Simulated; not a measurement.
The samarium ion Sm4+, 58 electrons, occupied as [Xe] 4f4. Method: Dirac Kohn-Sham, PBE, spin-unpolarised, spherical densities, finite nucleus; open shells fill j = l - 1/2 first; Fermi nuclear charge, rms radius 5.0819 fm; computed with a radial shooting solver on a logarithmic mesh with Libxc functionals.

Radial electron density D(r) = 4 pi r^2 rho(r):

r (bohr),D(r) (e/bohr)
0.00282,18.59
0.003701,27.08
0.004897,38.47
0.006428,51.72
0.008505,66.06
0.01116,77.79
0.01477,83.95
0.01954,82.15
0.02565,76.11
0.03394,74.95
0.04455,86.39
0.05895,104.1
0.07737,107.1
0.1024,90.15
0.1355,81.65
0.1778,93.51
0.2352,86.29
0.3088,51.39
0.4086,38.11
0.5363,44.80
0.7096,33.02
0.9388,16.58
1.232,10.87
1.63,6.660
2.14,2.286
2.832,0.3422
3.717,0.02067
4.918,0.0003179

D(r) has 4 maxima, at r = 0.0159, 0.0703, 0.196, 0.536 bohr, and minima at 0.0306, 0.129, 0.389 bohr, inside which lie 2.01, 11.20, 29.17 electrons.

The run behind this needed 0.17 s of wall time on one thread (processor not recorded).
